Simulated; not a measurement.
CH4ClInO, closed shell: a nudged elastic band.

The input file, in.yaml:

```yaml
crystal:
  periodic: [false, false, false]
  atoms:
    - {symbol: In, position_ang: [-0.233891, -0.128710, 0.568854]}
    - {symbol: O, position_ang: [-0.822735, -1.981685, 0.911475]}
    - {symbol: C, position_ang: [0.595345, 0.652446, -1.219620]}
    - {symbol: H, position_ang: [0.702401, -0.141880, -1.956249]}
    - {symbol: Cl, position_ang: [-0.581685, 1.164913, 2.493716]}
    - {symbol: H, position_ang: [-1.163878, -2.085170, 1.803835]}
    - {symbol: H, position_ang: [-0.063718, 1.430198, -1.604521]}
    - {symbol: H, position_ang: [1.568162, 1.089789, -0.997489]}
basis:
  gaussian: {orbitals: def2-SVP}
hamiltonian: {xc: pbe0, dispersion: d4}
neb:
  images: 5
  climbing: true
  max_iterations: 3
  initial_path: idpp
  final_atoms:
    - {symbol: In, position_ang: [0.099260, 0.912139, 0.712582]}
    - {symbol: O, position_ang: [-0.017699, -1.516897, 0.524865]}
    - {symbol: C, position_ang: [0.325894, 0.858942, -1.311463]}
    - {symbol: H, position_ang: [-0.262711, -1.451106, -0.410879]}
    - {symbol: Cl, position_ang: [-1.043753, 0.898074, 2.738971]}
    - {symbol: H, position_ang: [-0.739238, -1.958470, 0.983575]}
    - {symbol: H, position_ang: [0.342132, 1.873275, -1.723393]}
    - {symbol: H, position_ang: [1.296115, 0.383944, -1.514259]}
```

Launched with

```bash
dft run in.yaml --threads 4 --pin off --events-out ev --progress --plain --max-ram 9574MiB
```

The run's output:

```
Functional definition: PBE0
  name "PBE0"
  cite "Adamo & Barone, J. Chem. Phys. 110, 6158 (1999) doi:10.1063/1.478522"
  cite "Perdew, Burke & Ernzerhof, Phys. Rev. Lett. 77, 3865 (1996) doi:10.1103/PhysRevLett.77.3865"
  parent pbe
  parameter a = 0.25
  parameter kappa = 0.804
  parameter beta = 0.06672455060314922
  exchange = (1 - a)*pbe_x(kappa = kappa, mu = beta*pi^2/3) + a*exact_x
  correlation = pbe_c(beta = beta)
1057 factors; integrals over basis functions are off by at most 3.1e-4 eV
mean field evaluation 1: about -20823.8727 eV, gradient 6.7e1 eV
mean field evaluation 2: about -20790.1863 eV, gradient 1.4e2 eV
mean field evaluation 4: about -20833.2836 eV, gradient 7.6e0 eV
mean field evaluation 8: about -20833.4527 eV, gradient 4.9e-1 eV
mean field evaluation 16: about -20833.4534 eV, gradient 3.6e-5 eV
mean field -20833.45336338 eV, -765.6152896823 hartree, gradient 3.6e-5 eV, S^2 0.000000; 0 other end points of the search recorded, 0 dependent functions left out
the calculation of the forces begins
reference -20833.45339915 eV, -765.6152909967 hartree; 28, 28 occupied and 64, 64 virtual orbitals, 1057 factors
1060 factors; integrals over basis functions are off by at most 1.2e-3 eV
mean field evaluation 32: about -20831.2134 eV, gradient 2.6e-4 eV
mean field -20831.21344399 eV, -765.5329741631 hartree, gradient 2.6e-5 eV, S^2 0.000000; 0 other end points of the search recorded, 0 dependent functions left out
the calculation of the forces begins
reference -20831.21347556 eV, -765.5329753233 hartree; 28, 28 occupied and 64, 64 virtual orbitals, 1060 factors
WARN: NEB end point (image 0): max|allowed force component| = 2.928e-1 eV/Å (the criterion of neb.relax_end_points is 1.000e-2). That is over neb.f_tol: it is no minimum, so the barrier can be far off. Relax it first
WARN: NEB end point (image 6): max|allowed force component| = 3.725e-1 eV/Å (the criterion of neb.relax_end_points is 1.000e-2). That is over neb.f_tol: it is no minimum, so the barrier can be far off. Relax it first
1057 factors; integrals over basis functions are off by at most 7.8e-4 eV
mean field -20832.63493801 eV, -765.5852131047 hartree, gradient 8.3e-5 eV, S^2 0.000000; 0 other end points of the search recorded, 0 dependent functions left out
the calculation of the forces begins
reference -20832.63497304 eV, -765.5852143919 hartree; 28, 28 occupied and 64, 64 virtual orbitals, 1057 factors
1057 factors; integrals over basis functions are off by at most 1.3e-3 eV
mean field evaluation 64: about -20830.9408 eV, gradient 1.5e-3 eV
mean field -20830.94078321 eV, -765.5229540640 hartree, gradient 2.7e-5 eV, S^2 0.000000; 0 other end points of the search recorded, 0 dependent functions left out
the calculation of the forces begins
reference -20830.94081782 eV, -765.5229553359 hartree; 28, 28 occupied and 64, 64 virtual orbitals, 1057 factors
1057 factors; integrals over basis functions are off by at most 5.0e-4 eV
mean field -20829.22962482 eV, -765.4600701533 hartree, gradient 5.0e-5 eV, S^2 0.000000; 0 other end points of the search recorded, 0 dependent functions left out
the calculation of the forces begins
reference -20829.22965945 eV, -765.4600714259 hartree; 28, 28 occupied and 64, 64 virtual orbitals, 1057 factors
1057 factors; integrals over basis functions are off by at most 6.6e-4 eV
mean field evaluation 96: about -20828.3140 eV, gradient 7.5e-2 eV
mean field -20828.31405411 eV, -765.4264235501 hartree, gradient 2.1e-5 eV, S^2 0.000000; 0 other end points of the search recorded, 0 dependent functions left out
the calculation of the forces begins
reference -20828.31408773 eV, -765.4264247858 hartree; 28, 28 occupied and 64, 64 virtual orbitals, 1057 factors
1058 factors; integrals over basis functions are off by at most 1.3e-3 eV
mean field -20829.18832401 eV, -765.4585523765 hartree, gradient 2.8e-5 eV, S^2 0.000000; 0 other end points of the search recorded, 0 dependent functions left out
the calculation of the forces begins
reference -20829.18835623 eV, -765.4585535604 hartree; 28, 28 occupied and 64, 64 virtual orbitals, 1058 factors
NEB iter   1: max|band force component| = 3.969e0 eV/Å  barrier→ = 5.1204 eV  barrier← = 2.8939 eV  Δτ_max = 0.2000 Å  (194 SCF iters)
NEB iter   2: max|band force component| = 3.635e0 eV/Å  barrier→ = 3.8185 eV  barrier← = 1.5921 eV  Δτ_max = 0.2000 Å  (159 SCF iters)
NEB iter   3: max|band force component| = 8.143e0 eV/Å  barrier→ = 2.6848 eV  barrier← = 0.4584 eV  Δτ_max = 0.1013 Å  (152 SCF iters)
Error: NEB band did not converge after 3 iterations: max|band force component| = 8.14e0 eV/Å (threshold 5.0e-2); raise `neb.max_iterations` in a new run, which can start from the last band evaluated (`neb.initial_path`, with `crystal.atoms` and `neb.final_atoms` set to its first and last images), add images, or start from endpoints closer to local minima. Where this run's directory can be resumed (`checkpoint.write`), a resume goes on for up to `neb.max_iterations` more; to start a new run from the last band, take its images' positions from the `neb_iteration` event of iteration 3 (`data.images[].positions_ang`), in the event stream of the run that computed that iteration (not this run's, if it was resumed behind it). With `checkpoint.write`, `steps/00-neb/state/checkpoint.json` in the run directory holds the last saved band, under `neb.evaluated.images[].positions_ang` (a band under a hybrid functional on support functions is neither saved nor resumed: `neb.initial_path` says where its path is): check the last entry of `neb.iterations` there, which is earlier than 3 if that iteration was not saved or its write failed. If the band's step has no `state` directory and holds `state.next`, a write was cut short, and the file is under `state.next` instead (behind a loss of power it can be under `state.prev`)
a run's events are kept only if it was started with --events-out <file>, and are in that file

[the SCF lines of later steps are left out]
```

The lines “mean field evaluation” count trial sets of orbitals through the whole run, from several starts and some on an approximate energy, so they need not fall steadily or lie above the final value.

Hardware: 4 CPU threads of an Arm Neoverse V1, shared host. Wall time about 24 s.


The run did not converge within its limit. Three iterations were allowed, too few to relax the band.